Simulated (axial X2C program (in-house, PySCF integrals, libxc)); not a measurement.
# NoSi: cheaper levels and CCSD(T), two-component

Calculated with an axial X2C code built on PySCF integrals. Two-component (2c) means X2C with spin–orbit coupling and atomic mean-field two-electron Coulomb and Gaunt terms. Basis: No dyall-cv3z [15s17p12d8f4g], Si dyall-v3z [8s7p2d1f] (cores contracted in-house); Gaussian nuclei, density fitting, unrestricted open shells. Masses: No 259.101 u, Si 27.977 u.

State: Ω = 1 (⟨Sz⟩ = 0.99, ⟨Lz⟩ = 0.01 at HF); fragments No + Si.

| level | Re (Å) | ωe (cm⁻¹) | De (eV) |
| --- | --- | --- | --- |
| PBE0 | 2.818 | 208.3 | 1.23 |
| HF | 2.981 | 191.6 | 0.732 |
| CCSD | 2.880 | 201.2 | 0.813 |
| PW91 | 2.794 | 211.8 | 1.37 |
| BP86 | 2.800 | 208.8 | 1.28 |
| B3LYP | 2.855 | 192.0 | 0.951 |

Correlated methods: 28 electrons correlated (number of frozen shells: No 5 s, 4 p, 3 d, 1 f; Si 2 s, 1 p), 320 virtual spin orbitals or spinors in MP2, 140 natural virtuals in coupled cluster.

CCSD(T), same Hamiltonian and basis:

Re = 2.860 Å, ωe = 204.5 cm⁻¹; T1 = 0.027 (Lee–Taylor normalisation).

(1) Give the differences from CCSD(T) in the columns below.

Occupations by symmetry block were frozen at the best pattern of an incomplete PBE0 search. De is counted from the lowest determinant-based energies of the atoms at the same level, without counterpoise correction. De is not given where an atomic determinant may have missed its ground term or J level, or where the truncated virtual space spoils (T). Density functionals use the spin component along the axis (collinear). CCSD and (T) use frozen natural virtuals with an MP2 correction for the truncation; (T) itself is uncorrected, so its De runs slightly low. In 2c an atomic determinant is not the ground J level, so De misses part of the atomic spin–orbit lowering. This holds for PBE0, CCSD, PW91, BP86, B3LYP. Without a current term, density functionals place determinants with orbital angular momentum somewhat too high. With several unpaired electrons one determinant need not be a pure state. Open-shell Ω = 0 determinants with evenly filled partner blocks cannot be reached by this program, so the Ω shown need not be the lowest component. This is the Ω = 1 component of a π² triplet; the 0⁺ component is not one determinant and can lie lowest. The determinant is spin-polarised beyond a pure state at some levels (its spin-free form has ⟨S²⟩ too high), which makes Re and μ there less reliable.

## Answers

(1) 

| level | ΔRe (Å) | Δωe (cm⁻¹) |
| --- | --- | --- |
| PBE0 | -0.042 | 3.8 |
| HF | 0.121 | -12.9 |
| CCSD | 0.020 | -3.3 |
| PW91 | -0.066 | 7.3 |
| BP86 | -0.060 | 4.3 |
| B3LYP | -0.005 | -12.5 |

Run times: 6 timed runs behind this (inputs of 2 atoms) needed 4.5 s to 17 min of wall time each (median 8.9 s), on 2 threads of Intel Xeon Platinum 8488C (Sapphire Rapids). The hosts were shared with other jobs, which can slow a run.
